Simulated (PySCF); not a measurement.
C2H2N3, multiplicity 2. Atoms are numbered in the order given.

```xyz
7

C      0.0000     1.0566     0.3313
N      0.0000     0.0000     1.1622
C      0.0000    -1.0566     0.3313
N      0.0000    -0.6219    -0.9521
N      0.0000     0.6219    -0.9521
H      0.0000     2.1073     0.6094
H      0.0000    -2.1073     0.6094
```
Charge 0, spin multiplicity 2.

Geometry optimised at B3LYP-D3(BJ)/def2-SVP. The geometry has at least one imaginary mode, so it is a saddle point at that level. The isomer is the one that the SMILES or the coordinates give; other isomers of the formula were not compared.

These are CAM-B3LYP/def2-TZVP (PySCF) values and carry that method's errors.

Atomic charges (e):

| atom | meta-Löwdin | Mulliken | Löwdin | Mulliken spin |
|---|---|---|---|---|
| C1 | ___ | 0.08 | -0.21 | 0.47 |
| N2 | ___ | -0.28 | 0.06 | -0.15 |
| C3 | ___ | 0.08 | -0.21 | 0.47 |
| N4 | ___ | -0.11 | 0.04 | 0.13 |
| N5 | ___ | -0.11 | 0.04 | 0.13 |
| H6 | ___ | 0.18 | 0.14 | -0.02 |
| H7 | ___ | 0.18 | 0.14 | -0.02 |

Problem. What belongs in the gaps? (The exact figures need the calculation; the answer reports its results.)

Solution. 
- C1, meta-Löwdin: 0.15
- N2, meta-Löwdin: -0.33
- C3, meta-Löwdin: 0.15
- N4, meta-Löwdin: -0.15
- N5, meta-Löwdin: -0.15
- H6, meta-Löwdin: 0.16
- H7, meta-Löwdin: 0.16

Computed Mayer and Wiberg (Löwdin basis) orders of the bonds:
```
bond   Mayer  Wiberg
-----  -----  ------
C1–N2   1.47    1.79
N2–C3   1.47    1.79
C3–N4   1.22    1.60
C1–N5   1.22    1.60
N4–N5   1.59    2.08
C1–H6   0.95    0.89
C3–H7   0.95    0.89
```
